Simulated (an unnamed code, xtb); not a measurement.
# Two structures of CLiMgN

Structure a: a singlet given by its coordinates. Structure b: a singlet given by its coordinates. Both are isolated molecules in the gas phase, relaxed with PBE0-D4/def2-TZVP.

a (Å):

```
atom    x (Å)    y (Å)    z (Å)
   C   0.6223   1.2825   0.6266
  Li  -0.9260   0.0225  -0.5912
  Mg   1.0618  -1.0668   1.1717
   N  -0.2080   1.6664  -0.1043
```

Close contacts (Å): C1–Mg3 2.45, C1–N4 1.17, Li2–Mg3 2.87, Li2–N4 1.86.

b (Å):

```xyz
4

C     0.0000    0.0000   -2.5438
Li    0.0000    0.0000    3.3284
Mg    0.0000    0.0000    0.5881
N     0.0000    0.0000   -1.3727
```

Close contacts (Å): C1–N4 1.17, Li2–Mg3 2.74, Mg3–N4 1.96.

Energies in hartree; the thermal terms are from PBE0-D4/def2-TZVP harmonic frequencies (ideal gas, rigid rotor, one conformer each, 298.15 K, 1 atm) and include the zero-point energy:

```
                                a           b
E, CCSD(T)/def2-TZVPP  −300.035424  −300.028226
    zero-point energy     0.008036     0.007772
         H(298 K) − E     0.014239     0.014626
         G(298 K) − E    −0.019778    −0.019396
```

**Question.** Work out ΔE, ΔE₀, ΔH and ΔG for a → b in kJ/mol (1 Eh = 2625.50 kJ/mol) and the equilibrium ratio [b]/[a].

**Answer.** 1. ΔE = −300.028226 − (−300.035424) = +0.007198 Eh = +18.90 kJ/mol.
2. ΔE₀ = ΔE + ΔZPE = +0.007198 + (−0.000264) Eh = +18.21 kJ/mol.
3. ΔH = ΔE + (+0.000387) Eh = +19.91 kJ/mol.
4. ΔG = ΔE + (+0.000382) Eh = +19.90 kJ/mol, so ΔS = (ΔH − ΔG)/T = +0.0 J/(mol K).
5. kT = 0.9442 mEh, so K = [b]/[a] = exp(−ΔG/kT) = exp(−8.03) ≈ 3.3 × 10^−4.

Structure a is favoured at this temperature. An error of 4 kJ/mol in ΔG would change K by a factor of 5. HF/STO-3G, HF/def2-TZVPP gave ΔE the other sign. Mirror images and further conformers aren't counted.

Other levels gave ΔE = +23.8 (GFN2-xTB); −116.9 (HF/STO-3G, GFN2-xTB geometries); +12.2 (r2SCAN-D4/def2-SVP, GFN2-xTB geometries); +18.5 (PBE0-D4/def2-TZVP); −18.5 (HF/def2-TZVPP); +21.4 (MP2/def2-TZVPP) kJ/mol. The correlated steps freeze 3 core orbitals; the last core shell of Li and Mg is correlated, in a basis made for valence electrons. Programs: unnamed code, xtb 6.7.1.

Wall-clock times with 4 atoms in the input: unnamed code (10 runs), 0.29 to 83 s each. They ran on one thread of Intel Xeon at 2.5 GHz (Skylake/Cascade Lake). The times give a sense of scale. The hosts were shared, and the unnamed code was a development build.
